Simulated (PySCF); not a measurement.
Here is a job for PySCF.
```python
from pyscf import gto, scf, dft

mol = gto.Mole()
mol.atom = '''
    Cl    2.35678761   -0.31883422    0.01950333
    C     0.77529472   -0.67694562    0.18027512
    C    -0.39193325   -0.13280407    0.05323237
    Cl   -0.62979944    1.56052421   -0.45358792
    Cl   -1.86229222   -0.95589598    0.35167018
'''
mol.basis = 'sto-3g'
mol.spin = 1
mol.verbose = 4
mol.build()

mf = dft.UKS(mol)
mf.xc = 'm062x'
mf.kernel()
mf.analyze()
```

Problem. Give the HOMO energy at the level PySCF with M062X/STO-3G.

Solution. -7.32 eV

Problem. What nuclear repulsion energy does M062X/STO-3G give?

Solution. 300.5605 Eh

Problem. What number of basis functions does M062X/STO-3G give?

Solution. 37

Problem. Estimate the total energy that M062X/STO-3G returns for this input.

Solution. -1440.7506 Eh

Problem. Predict the dipole moment from M062X/STO-3G.

Solution. 1.31 D

These values belong to the state on which the SCF converged, which isn't shown to be the lowest.
